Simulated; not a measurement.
Values are calculated unless marked as measured or tabulated.
Th, configuration [Rn] 6d2 7s2 (the NIST ground configuration). Level of theory: Dirac Kohn-Sham, PBE, spin-unpolarised, spherical densities, finite nucleus; open shells are shared between the two j in proportion to 2j + 1; Fermi nuclear charge, rms radius 5.7848 fm (a radial shooting solver on a logarithmic mesh with Libxc functionals).

Unscreened Slater integrals over Kohn-Sham orbitals (hartree). Large and small components are both included.

| integral | value |
|---|---|
| F0(6d5/2,6d5/2) | 0.28134 |
| F2(6d5/2,6d5/2) | 0.14454 |
| F4(6d5/2,6d5/2) | 0.094726 |
| F0(6d5/2,6d3/2) | 0.28896 |
| F2(6d5/2,6d3/2) | 0.14851 |
| G2(6d5/2,6d3/2) | 0.14819 |
| G4(6d5/2,6d3/2) | 0.097273 |
| F0(6d5/2,7s1/2) | 0.24285 |
| G2(6d5/2,7s1/2) | 0.096675 |
| F0(6d5/2,6p3/2) | 0.33838 |
| F2(6d5/2,6p3/2) | 0.15240 |
| G1(6d5/2,6p3/2) | 0.16122 |
| G3(6d5/2,6p3/2) | 0.10048 |
| F0(6d3/2,6d3/2) | 0.29728 |
| F2(6d3/2,6d3/2) | 0.15342 |
| F0(6d3/2,7s1/2) | 0.24714 |
| G2(6d3/2,7s1/2) | 0.091228 |
| F0(6d3/2,6p3/2) | 0.35239 |
| F2(6d3/2,6p3/2) | 0.16457 |
| G1(6d3/2,6p3/2) | 0.18232 |
| G3(6d3/2,6p3/2) | 0.11339 |
| F0(7s1/2,7s1/2) | 0.22147 |
| F0(7s1/2,6p3/2) | 0.27125 |
| G1(7s1/2,6p3/2) | 0.029655 |
| F0(6p3/2,6p3/2) | 0.46259 |
| F2(6p3/2,6p3/2) | 0.25267 |

Time and hardware: the run behind this needed 0.25 s on one thread (processor not recorded).
